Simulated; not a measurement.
# Which is lower?

Two relaxed structures of C2H5NSi, singlet (PBE0-D4/def2-TZVP; forces vanish, vibrations not checked).

A:

C1  (-0.350, 1.533, -0.636)
Si2  (-0.446, 0.071, -1.616)
C3  (0.393, -1.013, -0.300)
N4  (0.015, -1.008, 0.951)
H5  (-0.746, 2.472, -1.018)
H6  (0.275, 1.670, 0.247)
H7  (1.121, -1.797, -0.521)
H8  (0.384, -1.632, 1.654)
H9  (-0.648, -0.296, 1.238)
(Å)

B:

C1  (-0.312, 1.571, -0.703)
Si2  (-0.452, 0.104, -1.627)
C3  (0.025, -1.047, 0.996)
N4  (0.349, -0.989, -0.233)
H5  (-0.688, 2.505, -1.117)
H6  (0.226, 1.700, 0.235)
H7  (1.043, -1.673, -0.525)
H8  (0.488, -1.755, 1.680)
H9  (-0.738, -0.363, 1.356)
(Å)

Basis: def2-TZVPP; cores frozen in the correlated methods. B3LYP uses VWN-RPA correlation.

(1) Which structure is lower at CCSD(T), and by how much? (An estimate is asked for; the value comes from the calculation.)

The T1 diagnostic stays at or below 0.024. The restricted Hartree–Fock reference is unstable towards an unrestricted one at one or more of these structures.

Answers

(1) The calculation gives: B, by 0.546 eV (electronic energy, against the other). By their contacts, A is C₂H₅NSi (C=[Si]=CN) and B is C₂H₅NSi ([CH2][NH][Si][CH2]).

All methods give the same order:

```
   method  E(B) − E(A) (eV)
   PBE-D4            -0.383
r2SCAN-D4            -0.398
  PBE0-D4            -0.409
 B3LYP-D4            -0.480
  wB97M-V            -0.518
       HF            -0.606
      MP2            -0.581
     CCSD            -0.588
  CCSD(T)            -0.546
```

Labels in which every atom is bracketed show which atoms are joined, not bond orders.

For scale, one of the runs: CCSD(T)/def2-TZVPP, 205 basis functions, launched by `dft run in.yaml --threads 2 --pin off --events-out ev --progress --plain --max-ram 4352MiB`. The run took 100 s on 2 CPU threads of an Arm Neoverse V1 (shared host), with 2.6 GiB of host memory at its peak.
